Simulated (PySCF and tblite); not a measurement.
The numbers below are computed, except where a source is named.
C₅H₇F₃O₂, numbered as in [F:1][C:2]([F:3])([F:4])[C@@H:5]1[CH2:6][CH2:7][O:8][CH2:9][O:10]1.

Level: PBE0-D3(BJ)/pcSseg-1 (IEF-PCM, methanol)//GFN2-xTB, thermal terms from GFN2-xTB, symmetry numbers and mirror pairs counted. Conformers within 2.5 kcal/mol (GFN2-xTB free energy) were kept, 2 at most. Codes: tblite and PySCF.

The 6-ring runs over atoms 5–6–7–8–9–10.

```tsv
conformer	shape	symmetry	dipole D
1	6-ring chair (all substituents equatorial)	C1	3.77
2	6-ring chair (C2 axial)	C1	2.06
```

(1) Which of these conformers is the most populated at 298.15 K, and with what share?

(2) Give the DFT energies and free energies relative to the lowest, and all weights.

(3) How does its share change from 250 K to 350 K?

Answers

(1) Conformer 1, about 99 %.

(2) 
```json
{"conformer": "1", "shape": "6-ring chair (all substituents equatorial)", "E(DFT) kcal/mol": "0.00", "G(298.15 K) kcal/mol": "0.00", "weight %": "98.6"}
{"conformer": "2", "shape": "6-ring chair (C2 axial)", "E(DFT) kcal/mol": "2.12", "G(298.15 K) kcal/mol": "2.51", "weight %": "1.4"}
```

(3) From 99 % to 97 %; the mixing entropy goes from 0.08 to 0.24 cal/(mol K).


Conformer gaps in pcSseg-1 on xTB geometries can be 2 kcal/mol off for S=O, P=O and other polar bonds.

Timing: the calculation behind this (17 atoms in its input) took 3.3 min of wall time on one thread of Intel Xeon 6975P-C. The host was shared, so the time is rough.
